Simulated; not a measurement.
Reactions of C₂H₂FNSe, SMILES `N=C=C(F)[SeH]`.

Computed with an electronic-structure code on PBE0-D4/def2-TZVP structures; ΔE is electronic, products minus reactants. CCSD(T)/CBS adds triple-zeta CCSD(T) − MP2 to the extrapolated MP2 energy (def2 sets, frozen cores). This one scheme is used for every species. DFT in def2-TZVPP. For Se outer-core shells are correlated without core-valence functions, which leaves a few kJ/mol of doubt a bond. Scalar relativity is left out up to krypton. One conformer a species, not always the lowest. Close contacts that the SMILES don't draw, and that count in the energies: H···Si 1.63 Å in `O[SiH]1C[SiH2]1`.

```csv
reaction,HF/CBS(def2) (kJ/mol),ωB97M-V (kJ/mol)
`N=C=C(F)[SeH]` + H₂Se → `[SeH][SeH]` + `N=C=CF`,-53,-38
`N=C=C(F)[SeH]` + `C=[N][AlH2]` → `[AlH2]/[N]=C\[SeH]` + `N=C=CF`,-31,-28
`N=C=C(F)[SeH]` + BH₃ → `B[SeH]` + `N=C=CF`,-134,-134
`N=C=C(F)[SeH]` + `CC=C=N` → `CC([SeH])=C=N` + `N=C=CF`,-1,2
`N=C=C(F)[SeH]` + `O[SiH]1C[SiH2]1` → `[SeH][SiH]1C[SiH2]1` + `N=C=C(O)F`,16,36
`N=C=C(F)[SeH]` + `CBC` → `CB(C)[SeH]` + `N=C=CF`,-124,-122
`N=C=C(F)[SeH]` + `NC([SiH3])=S` → `NC(=S)[SeH]` + `N=C=C(F)[SiH3]`,-27,-22
`N=C=C(F)[SeH]` + `OC1=NC1` → `[SeH]C1=NC1` + `N=C=C(O)F`,22,22
`N=C=C(F)[SeH]` + `C[SiH](O)S` → `C[SiH](S)[SeH]` + `N=C=C(O)F`,76,72
```

Task: Give the CCSD(T)/CBS values in the same order. (Estimate.)

Result: The calculation gave: -37, -31, -139, 0, 27, -129, -24, 18, 73 kJ/mol.

Largest T1 diagnostic: 0.018, for `NC([SiH3])=S`.

Wall times of runs on species here (3 to 11 atoms): PBE0-D4/def2-TZVPP single point (22 runs), 0.45 to 4.7 s each; wB97M-V/def2-TZVPP single point (22 runs), 1.5 to 18 s each; PBE0-D4/def2-TZVP relaxation (22 runs), 2 s to 2.6 min each; PBE0-D4/def2-TZVP vibrational analysis (18 runs), 3.5 s to 3 min each. They ran on 2 to 4 threads of various AMD EPYC, Arm Neoverse and Intel Xeon processors (where recorded). Some hosts were shared with other jobs. The program was a development build.
